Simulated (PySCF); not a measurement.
# Structure from NMR data

Molecular formula: C$_{8}$H$_{13}$OP. Simulated spectra:

1H NMR (500 MHz, computed): δ 6.58 (m, 1H), 6.06 (m, 1H), 2.55 (m, 4H), 2.08 (d, 3H), 1.98 (m, 4H).

13C{1H} NMR (computed): δ 214.4 (C), 148.5 (CH), 139.5 (CH), 43.4 (CH2), 34.2 (CH2), 21.2 (CH3).

How the numbers were obtained: geometry: GFN2-xTB, shielding tensors at PBE0/pcSseg-1 (GIAO), in PySCF (gas phase, one computed conformer, non-relativistic, one averaged value for each set of equivalent atoms).

δ = σ(ref) − σ, references computed at the same level: 1H (31.72 ppm) and 13C (186.93 ppm) vs TMS.

Which candidate is it?
A. Cc1oc(C(C)(C)C)cp1
B. CC(C)P1(=O)C=CCC=C1
C. C#C[P@]1(=O)CC[C@@H](C)CC1
D. C/C=C\P1CCC(=O)CC1

Results:

D. 

- 6 carbon signals for 8 carbons: some carbons are equivalent by symmetry or fast rotation.
- Carbon types of the structure: 1 × C, 2 × CH, 4 × CH2, 1 × CH3, which accounts for all hydrogens.
- δC 214.4: ketone carbonyl carbon; low-lying n→π* states of the double bond to the heteroatom give a large paramagnetic term (-276 ppm).
- δC 148.5, 139.5: alkene CH; as expected for a trigonal carbon in a double bond.
- δC 43.4: sp3 CH2 α to a carbonyl; α to the electron-withdrawing carbonyl group.
- δC 21.2: allylic methyl carbon; a saturated carbon with 1 carbon neighbour and no heteroatom attached.
- δH 2.55: hydrogen on an sp3 CH2 α to a carbonyl; α to C=O.

The others: C#C[P@]1(=O)CC[C@@H](C)CC1 would give 7 signals for carbon-bound and other non-exchanging H, not 5; Cc1oc(C(C)(C)C)cp1 would give 3 signals for carbon-bound and other non-exchanging H, not 5; CC(C)P1(=O)C=CCC=C1 would give 5 carbon signals, not 6.

Splittings by 31P in the carbon and heteronuclear signals aren't shown, as no couplings were computed. Shifts are as computed. Against solution values, carbons near 30 ppm lie about +3 ppm off and those near 130 ppm about +5 ppm. Of 1211 compounds with measured shifts, 218 miss one by over three times the rms of a fit or turn the order of signals round; such compounds aren't used in these exercises. No couplings were computed; multiplicities are counted from neighbouring protons, with m where these are inequivalent, close in shift, in a saturated or five-membered ring or joined by F or P, and br s for small geminal =CH2 splittings.

Timing: 4 timed runs behind this (PBE0/pcSseg-1 NMR shielding; inputs of 23 atoms) took 52 s to 3.1 min of wall time each, on one thread of Arm Neoverse V1 (where recorded). Some hosts were shared with other jobs.
